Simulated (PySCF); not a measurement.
Here is a job for PySCF.
```python
from pyscf import gto, scf, dft, solvent

mol = gto.M(
    atom='''
C    -2.45674481   -1.47505789    0.84347949
C    -1.51316310   -0.86388992    0.41936985
Si   -0.06108141    0.08291762   -0.21227129
F    -0.47326010    0.68033470   -1.65175945
Cl    0.39780545    1.63820608    0.97559583
C     1.38441717   -1.03188801   -0.48003718
C     2.33186306   -1.75269539   -0.64290127
H    -3.28689928   -2.00918283    1.20714635
H     3.16045338   -2.38299228   -0.79410772
''',
    basis='6-31g',
    verbose=4,
)

mf = dft.RKS(mol)
mf.xc = 'm062x'
mf = mf.ddCOSMO()
mf.with_solvent.eps = 78.3553
mf.kernel()
```

**Question.** What does this run give for the Mulliken (on the basis functions themselves) charges in atom order, number of basis functions, total energy, dipole moment, nuclear repulsion energy?

**Answer.** 
- Mulliken (on the basis functions themselves) charges in atom order = C1 -0.28, C2 -0.23, Si3 1.10, F4 -0.45, Cl5 -0.23, C6 -0.23, C7 -0.28, H8 0.30, H9 0.30
- number of basis functions = 75
- total energy = -1002.8532 Eh
- dipole moment = 4.00 D
- nuclear repulsion energy = 375.1183 Eh
